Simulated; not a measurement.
`C=CS[SiH2]C` + `BN` → `BN[SiH2]C` + `C=CS`  (ligand exchange at the Si–S bond)

Isolated molecules relaxed with PBE0-D4/def2-TZVP; ΔE leaves out vibrations. CBS: MP2 limit from def2 TZ/QZ plus the TZ coupled-cluster correction, frozen cores. This one scheme is used for every species. Functionals use def2-TZVPP. One conformer a species, not always the lowest.

`C=CS[SiH2]C`:

```xyz
13

C    -1.476   -2.761   -0.199
C    -0.959   -1.581   -0.514
S    -0.908   -0.222    0.602
Si    0.843    0.776   -0.119
C     0.908    2.448    0.701
H    -1.853   -2.976    0.794
H    -1.542   -3.544   -0.944
H    -0.587   -1.385   -1.516
H     0.731    0.885   -1.600
H     2.065   -0.016    0.187
H     1.794    2.995    0.370
H     0.960    2.345    1.787
H     0.024    3.038    0.451
```

`BN`:

Cartesian coordinates in Å:
```
B 0.677 -0.074 -0.048
N -0.696 0.076 0.049
H 1.277 0.576 -0.854
H 1.228 -0.851 0.678
H -1.263 -0.437 0.703
H -1.223 0.710 -0.528
```

`BN[SiH2]C`:

Cartesian coordinates in Å:
```
B 2.188 -0.079 0.249
N 0.891 -0.293 0.724
Si -0.528 -0.660 -0.231
C -1.690 0.795 -0.329
H 3.068 0.183 1.019
H 2.396 -0.161 -0.929
H 0.758 -0.216 1.723
H -1.235 -1.807 0.403
H -0.048 -1.050 -1.578
H -2.578 0.537 -0.913
H -2.020 1.103 0.666
H -1.202 1.648 -0.805
```

`C=CS`:

Cartesian coordinates in Å:
```
C 0.916 0.099 -0.673
C -0.001 -0.085 0.267
S -1.708 0.225 0.030
H 0.665 0.456 -1.666
H 1.958 -0.108 -0.466
H 0.276 -0.443 1.252
H -2.106 -0.144 1.255
```

| level | ΔE (kcal/mol) |
| --- | --- |
| ωB97X-V | 3.9 |
| SCS-MP2/def2-TZVPP | 3.3 |

Q: What does CCSD(T)/CBS give? (Best estimate.)

A: The calculation gave: +4.0 kcal/mol. The listed levels differ from it by -0.1, -0.7 kcal/mol.

Largest T1 diagnostic among the species: 0.012.

From BLYP to BHLYP (50 % exact exchange), in def2-TZVPP and without D4, ΔE moves by −0.9 kcal/mol. Leaving LDA and LC-ωPBE aside and taking each functional with its dispersion term where it has one, the values, not all of them listed here, spread over 3.1 kcal/mol, from CAM-B3LYP-D4 to PBE-D4.

CCSD(T)/CBS has its own doubt, a few kJ/mol and more with outer-core shells, so smaller differences from it don't rank the levels.

Wall-clock times of runs on species here (6 to 13 atoms): PBE-D4/def2-TZVPP single point (4 runs), 0.7 to 4.6 s each on 2 to 4 threads; LC-wPBE/def2-TZVPP single point (2 runs), 0.7 to 4.2 s each on 2 to 4 threads; CCSD(T)/def2-TZVPP single point (4 runs), 2.1 s to 3.7 min each on 2 to 4 threads, plus one NVIDIA H100 GPU for one of the runs; PBE0-D4/def2-TZVP vibrational analysis (4 runs), 9 s to 3.8 min each on 2 to 4 threads. They ran on Arm Neoverse V2 or Intel Xeon Platinum 8488C (where recorded). Some hosts and some GPUs were shared with other jobs. The program was a development build.
